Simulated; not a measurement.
A set of 12 reactions (hydrogenolysis), with CCSD(T)/CBS values in kJ/mol:

```tsv
reaction	ΔE
`O[SiH2]B(F)F` + H₂ → `FBF` + `O[SiH3]`	-49.3
`F[SiH2][S][AlH2]` + H₂ → `[AlH2][S][SiH3]` + H–F	118.8
`B[SiH](B)CF` + H₂ → `B[SiH2]B` + `CF`	-43.5
`C=N[SiH](C)[SiH3]` + H₂ → `C=N[SiH2]C` + SiH₄	-24.8
`C/C=C(\F)CS` + H₂ → `C/C=C\F` + CH₃SH	-38.2
`[CH3][Al]([NH2])[Cl]` + H₂ → `[CH3][AlH][Cl]` + NH₃	79.9
`[SiH3]C1=C[SiH2]1` + H₂ → `C1=C[SiH2]1` + SiH₄	0.4
`F[CH2][GeH2][GeH3]` + H₂ → `[GeH3][GeH3]` + `CF`	-48.8
`FBN([SiH3])[SiH3]` + H₂ → `BN([SiH3])[SiH3]` + H–F	121.4
`FCOC(F)C(F)F` + H₂ → `FCC(F)F` + `OCF`	-63.7
`[AlH2][CH]1O[SiH2][SiH2]1` + H₂ → `C1O[SiH2][SiH2]1` + `[AlH3]`	-17.3
`CCO[SiH2]OC` + H₂ → `CCO[SiH3]` + CH₃OH	95.9
```

Program: an electronic-structure code. Geometries: PBE0-D4/def2-TZVP. ΔE: electronic, gas phase. CCSD(T)/CBS adds triple-zeta CCSD(T) − MP2 to the extrapolated MP2 energy (def2 sets, frozen cores). This one scheme is used for every species. Double bonds are as drawn, so ΔE can hold a change between cis and trans. DFT in def2-TZVPP. For Ge outer-core shells are correlated without core-valence functions, which leaves a few kJ/mol of doubt a bond. Scalar relativity is left out up to krypton. Each species was taken in one conformer, which may not be the lowest.

**Question.** Give the mean, mean absolute and largest difference (level minus CCSD(T)/CBS, kJ/mol) for: PBE-D4, r2SCAN-D4, PBE0-D4, ωB97X-V, ωB97M-V, B2PLYP, PBE0, HF/def2-TZVPP, SCS-MP2/def2-TZVPP, CCSD/def2-TZVPP, CCSD(T)/def2-TZVPP, HF/def2-QZVPP, SCS-MP2/def2-QZVPP, MP2/CBS(def2). (Best estimate.)

**Answer.** The calculation gave: 
```json
{"level": "PBE-D4", "mean": "3.9", "mean absolute": "6.6", "largest": "15.8"}
{"level": "r2SCAN-D4", "mean": "5.4", "mean absolute": "5.4", "largest": "14.7"}
{"level": "PBE0-D4", "mean": "-0.7", "mean absolute": "3.6", "largest": "8.9"}
{"level": "ωB97X-V", "mean": "-0.7", "mean absolute": "3.6", "largest": "-7.1"}
{"level": "ωB97M-V", "mean": "0.3", "mean absolute": "2.9", "largest": "8.1"}
{"level": "B2PLYP", "mean": "-3.8", "mean absolute": "5.4", "largest": "-9.5"}
{"level": "PBE0", "mean": "-5.5", "mean absolute": "6.4", "largest": "-13.9"}
{"level": "HF/def2-TZVPP", "mean": "-20.6", "mean absolute": "21.2", "largest": "-37.8"}
{"level": "SCS-MP2/def2-TZVPP", "mean": "-2.3", "mean absolute": "3.3", "largest": "-10.5"}
{"level": "CCSD/def2-TZVPP", "mean": "-5.7", "mean absolute": "5.8", "largest": "-10.5"}
{"level": "CCSD(T)/def2-TZVPP", "mean": "-1.3", "mean absolute": "2.2", "largest": "-3.5"}
{"level": "HF/def2-QZVPP", "mean": "-20.6", "mean absolute": "21.5", "largest": "-37.7"}
{"level": "SCS-MP2/def2-QZVPP", "mean": "-1.6", "mean absolute": "3.1", "largest": "-8.8"}
{"level": "MP2/CBS(def2)", "mean": "3.9", "mean absolute": "4.5", "largest": "8.1"}
```

The largest T1 diagnostic in the set is 0.015, for `B[SiH2]B` (customary mark 0.02).

CCSD(T)/CBS is a level of theory with its own doubt, and the functionals carry their triple-zeta basis error, so these figures describe this set and don't rank the functionals.

Wall times of runs on species here (2 to 16 atoms): PBE-D4/def2-TZVPP single point (34 runs), 0.1 to 5.5 s each on 2 to 4 threads, plus one NVIDIA H100 GPU for 3 of the runs; r2SCAN-D4/def2-TZVPP single point (34 runs), 0.2 to 10 s each on 2 to 4 threads, plus one NVIDIA H100 GPU for 3 of the runs; wB97X-V/def2-TZVPP single point (34 runs), 0.15 to 18 s each on 2 to 4 threads, plus one NVIDIA H100 GPU for 3 of the runs; CCSD(T)/def2-QZVPP single point (10 runs), 0.15 to 87 s each on 2 to 4 threads, plus one NVIDIA H100 GPU for one of the runs; PBE0-D4/def2-TZVP relaxation (34 runs), 0.15 to 74 s each on 2 to 4 threads, plus one NVIDIA H100 GPU for 4 of the runs; PBE0-D4/def2-TZVP vibrational analysis (27 runs), 0.15 s to 3.5 min each on 2 to 4 threads, plus one NVIDIA H100 GPU for one of the runs. They ran on various AMD EPYC, Arm Neoverse and Intel Xeon processors (where recorded). Some hosts and some GPUs were shared, so the times are rough. The program was a development build.
